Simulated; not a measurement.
Input file:

```yaml
crystal:
  periodic: [false, false, false]
  atoms:
    - { symbol: Ge, position_ang: [-0.267161, 0.002681, -0.100086] }
    - { symbol: H, position_ang: [0.039241, -0.026962, 1.707456] }
    - { symbol: F, position_ang: [1.511204, 0.013223, -0.092585] }
    - { symbol: H, position_ang: [-0.580113, 1.366082, -0.74132] }
    - { symbol: H, position_ang: [-0.577514, -1.371185, -0.71919] }
    - { symbol: F, position_ang: [-1.984763, 0.024077, 0.967638] }
    - { symbol: H, position_ang: [-0.904593, -0.007918, 1.667988] }
basis:
  gaussian: { orbitals: def2-SVP }
hamiltonian:
  xc: pbe
md:
  timestep: 0.5
  n_steps: 200
  ensemble: nve
  temperature: 100.0
  initial_velocities: maxwell_boltzmann
  seed: 8879
```

Run as:

```bash
$ dft run input.yaml --threads 1 --pin off --max-ram 2048MiB --backend cpu --events-out ev --progress --plain --runs-dir out
```

Hardware: 1 thread of Arm Neoverse V1, with other jobs on the host.

Question: Roughly how long does this run take, and how much memory?

Answer: 5.8 min, with a peak of 0.16 GiB, for 201 ionic steps.
